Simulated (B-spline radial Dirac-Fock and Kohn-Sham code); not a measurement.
Auger decay of the 2p3/2 hole in Bk⁴⁺

System: Bk⁴⁺, configuration [Rn] 5f7.

Method: independent-particle radiative and Coulomb Auger rates from relativistic LDA hole-state orbitals, with Dirac-Fock energies. Computed with a radial finite-basis atomic code. Kinetic energies are configuration averages from the vacuum level; the two-hole energies are estimated from single-hole states.

| transition | kinetic energy (eV) | width (meV) | share (%) |
| --- | --- | --- | --- |
| L3-M1M3 | 7756.7 | 152 | 3.1 |
| L3-M2M3 | 8149.0 | 262 | 5.4 |
| L3-M3M3 | 9316.6 | 283 | 5.8 |
| L3-M3M4 | 9939.2 | 323 | 6.6 |
| L3-M3M5 | 10172.4 | 399 | 8.2 |
| L3-M4M5 | 10783.3 | 858 | 17.6 |
| L3-M5M5 | 11013.4 | 529 | 10.9 |
| L3-M4N5 | 14069.7 | 141 | 2.9 |
| L3-M5N4 | 14237.6 | 172 | 3.5 |
| L3-M5N5 | 14297.1 | 201 | 4.1 |

The listed channels hold 68 % of the non-radiative rate. Summed by principal shells, of 4.87 eV in all: LMM 62.2 %, LMN 27.6 %, LMO 5.6 %, LNN 2.8 %, LNO 1.2 %, LMP 0.4 %.
